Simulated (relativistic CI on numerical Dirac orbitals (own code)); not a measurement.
Method of calculation: Dirac-Coulomb-Breit CI, orbitals from a KLI potential per configuration, model QED (radiative potential, 1s self-energy scaled to tabulated hydrogen-like ionisation energies), unscaled Slater integrals (own radial code, finite nucleus).

Configurations in the expansion (outside the closed core [Kr]): 4d¹⁰4f¹⁴5s, 4d¹⁰4f¹⁴5p, 4d¹⁰4f¹⁴5d, 4d¹⁰4f¹³5s², 4d¹⁰4f¹⁴5f, 4d¹⁰4f¹³5s5p, 4d¹⁰4f¹⁴5g, 4d¹⁰4f¹³5s5d, 4d¹⁰4f¹⁴6s, 4d⁹4f¹⁴5s², 4d¹⁰4f¹⁴6p, 4d¹⁰4f¹³5s5f, 4d¹⁰4f¹⁴6d, 4d⁹4f¹⁴5s5p, 4d¹⁰4f¹³5s6s, 4d¹⁰4f¹⁴6f, 4d¹⁰4f¹⁴7s, 4d¹⁰4f¹³5s5g. Double excitations out of closed p, d and f shells are left out; levels of such configurations are missing from the list, as are those of other unlisted configurations, and high levels can miss mixing partners.

At this charge energies of transitions that change n are usually good to better than 1 %, and those within a shell (Δn = 0) to a few per cent.

Outline of the computed level scheme of Cf XXXVIII. Lowest level of each configuration: 4d¹⁰4f¹⁴5s ²S1/2 at 0.000 eV; 4d¹⁰4f¹⁴5p ²P°1/2 at 81.111 eV; 4d¹⁰4f¹³5s² ²F°7/2 at 227.293 eV; 4d¹⁰4f¹³5s5p ⁴D7/2 at 298.754 eV; 4d¹⁰4f¹⁴5d ²D3/2 at 319.345 eV; 4d¹⁰4f¹⁴5f ²F°5/2 at 493.593 eV; 4d¹⁰4f¹³5s5d ⁴P°5/2 at 541.401 eV.

Some strong electric-dipole decays among the lowest 45 levels: 4d¹⁰4f¹³5s5d ⁴H°11/2 → 4d¹⁰4f¹³5s5p ²G9/2 (1.5e+12 s⁻¹); 4d¹⁰4f¹³5s5d ²P°3/2 → 4d¹⁰4f¹³5s5p ²D5/2 (1.4e+12 s⁻¹); 4d¹⁰4f¹⁴5d ²D3/2 → 4d¹⁰4f¹⁴5p ²P°1/2 (1.3e+12 s⁻¹); 4d¹⁰4f¹³5s5p ²F5/2 → 4d¹⁰4f¹³5s² ²F°5/2 (1.3e+12 s⁻¹); 4d¹⁰4f¹³5s5p ²F7/2 → 4d¹⁰4f¹³5s² ²F°7/2 (1.3e+12 s⁻¹); 4d¹⁰4f¹³5s5d ⁴H°7/2 → 4d¹⁰4f¹³5s5p ⁴G5/2 (1.2e+12 s⁻¹); 4d¹⁰4f¹³5s5p ²G7/2 → 4d¹⁰4f¹³5s² ²F°5/2 (1.2e+12 s⁻¹); 4d¹⁰4f¹³5s5p ²G9/2 → 4d¹⁰4f¹³5s² ²F°7/2 (1.2e+12 s⁻¹).

LS names give the leading component of a level, which can be under half, so a name can repeat, a term be missing and a line seem to break the LS rules.

The run behind this took 0.87 s on one thread of AMD EPYC 9R45 (Zen 5). The host was shared with other jobs, which can slow a run.
